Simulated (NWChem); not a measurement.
System: InH$_{4}$SO$_{2}$Cl; SMILES of its parts S.[OH][In]([OH])[Cl]

Input file for NWChem:

```
start job
memory heap 200 mb stack 900 mb global 1100 mb
geometry units angstroms noautoz
  In     0.013239     0.233872    -0.373472
  Cl    -0.029117     2.198616     0.922627
  O      1.740874    -0.440800    -1.136385
  H      2.436986     0.225534    -1.150426
  O     -1.668427    -0.453404    -1.225057
  H     -2.359376     0.213770    -1.302167
  S     -0.037765    -2.141992     1.033721
  H     -1.010205    -2.403860     0.124080
  H      0.972148    -2.432301     0.175816
end
basis spherical
  In library def2-svp
  Cl library def2-svp
  O library def2-svp
  H library def2-svp
  S library def2-svp
end
ecp
  In library def2-ecp
end
dft
  xc b3lyp
  grid xfine
  iterations 150
  mulliken
end
task dft gradient
```

Output (shortened):

```
             Northwest Computational Chemistry Package (NWChem) 7.3.0
             --------------------------------------------------------

 C1  symmetry detected

                             Geometry "geometry" -> ""
                             -------------------------

 Output coordinates in angstroms (scale by  1.889725989 to convert to a.u.)

  No.       Tag          Charge          X              Y              Z
 ---- ---------------- ---------- -------------- -------------- --------------
    1 In                  49.0000    -0.31028231    -0.19418466    -0.01064327
    2 Cl                  17.0000     0.92032978    -2.20066072     0.02851435
    3 O                    8.0000    -1.16977449     0.50124415     1.66255523
    4 H                    1.0000    -1.25444113    -0.16592288     2.35283763
    5 O                    8.0000    -1.01890936     0.52493305    -1.74450119
    6 H                    1.0000    -1.06930543    -0.13766704    -2.44228265
    7 S                   16.0000     1.17434273     2.13389682     0.04807988
    8 H                    1.0000     0.34416485     2.42806675    -0.98435893
    9 H                    1.0000     0.25779591     2.45003680     0.99686964

 Effective nuclear repulsion energy (a.u.)     747.8903257852

                                 NWChem DFT Module
                                 -----------------

 Summary of "ao basis" -> "ao basis" (spherical)
 ------------------------------------------------------------------------------
       Tag                 Description            Shells   Functions and Types
 ---------------- ------------------------------  ------  ---------------------
 In                         def2-svp                10       26   4s4p2d
 Cl                         def2-svp                 8       18   4s3p1d
 O                          def2-svp                 6       14   3s2p1d
 H                          def2-svp                 3        5   2s1p
 S                          def2-svp                 8       18   4s3p1d

            General Information
            -------------------
          SCF calculation type: DFT
          Wavefunction type:  closed shell.
          No. of atoms     :     9
          No. of electrons :    74
           Alpha electrons :    37
            Beta electrons :    37
          Charge           :     0
          Spin multiplicity:     1
          Use of symmetry is: off; symmetry adaption is: off
          Maximum number of iterations: 150
          AO basis - number of functions:   110
                     number of shells:    50
          Convergence on energy requested:  1.00D-06
          Convergence on density requested:  1.00D-05
          Convergence on gradient requested:  5.00D-04

              XC Information
              --------------
                         B3LYP Method XC Potential
                     Hartree-Fock (Exact) Exchange  0.200
                        Slater Exchange Functional  0.800 local
                    Becke 1988 Exchange Functional  0.720 non-local
              Lee-Yang-Parr Correlation Functional  0.810
                  VWN I RPA Correlation Functional  0.190 local

             Grid Information
             ----------------
          Grid used for XC integration:  xfine
          Radial quadrature: Mura-Knowles
          Angular quadrature: Lebedev.
          Tag              B.-S. Rad. Rad. Pts. Rad. Cut. Ang. Pts.
          ---              ---------- --------- --------- ---------
          In                  1.55      205          10.0      1454
          Cl                  1.00      125          12.0      1454
          O                   0.60      100          11.0      1454
          H                   0.35      100          12.0      1202
          S                   1.00      125          11.0      1454
          Grid pruning is: on
          Number of quadrature shells:  1055
          Spatial weights used:  Erf1

      Superposition of Atomic Density Guess
      -------------------------------------

 Sum of atomic energies:       -1226.10056332

      Non-variational initial energy
      ------------------------------

 Total energy =   -1197.913928
 1-e energy   =   -2554.824196
 2-e energy   =     941.972123
 HOMO         =      -0.352345
 LUMO         =      -0.074310

     ---------------------------------------------
      Total Density - Mulliken Population Analysis
     ---------------------------------------------

    Atom       Charge   Shell Charges
 -----------   ------   -------------------------------------------------------
    1 In  21    19.51   2.59 -0.60  0.56  0.19  3.23  2.76  0.48  0.18  9.72  0.40
    2 Cl  17    17.52   2.00  1.99  1.23  0.72  5.94  2.17  3.46  0.01
    3 O    8     8.98   1.99  1.12  0.69  3.11  2.07  0.00
    4 H    1     0.66   0.54  0.07  0.06
    5 O    8     8.98   1.99  1.12  0.69  3.11  2.07  0.00
    6 H    1     0.66   0.54  0.07  0.06
    7 S   16    16.10   2.00  1.99  1.18  0.63  5.94  1.70  2.62  0.03
    8 H    1     0.79   0.57  0.19  0.03
    9 H    1     0.79   0.57  0.19  0.03

[...]

                         DFT ENERGY GRADIENTS

    atom               coordinates                        gradient
                 x          y          z           x          y          z
   1 In     -0.586349  -0.366956  -0.020113    0.000226   0.001910  -0.000035
   2 Cl      1.739171  -4.158646   0.053884   -0.002673   0.004336  -0.000081
   3 O      -2.210553   0.947214   3.141774    0.002019  -0.003485  -0.001693
   4 H      -2.370550  -0.313549   4.446218    0.000560   0.002171  -0.002478
   5 O      -1.925459   0.991980  -3.296629    0.001771  -0.003600   0.001785
   6 H      -2.020694  -0.260153  -4.615245    0.000454   0.002228   0.002608
   7 S       2.219186   4.032480   0.090858   -0.002881  -0.002536  -0.000123
   8 H       0.650377   4.588381  -1.860169    0.000231  -0.000492   0.000554
   9 H       0.487164   4.629898   1.883810    0.000292  -0.000531  -0.000537
```

Level: B3LYP/def2-SVP with def2 effective core potentials on In. Coordinates come from a PBE0/def2-SVP optimisation. No frequency run checked for a minimum. B3LYP is NWChem's, with the RPA form of VWN correlation. def2 effective core potentials on In; no spin-orbit coupling.
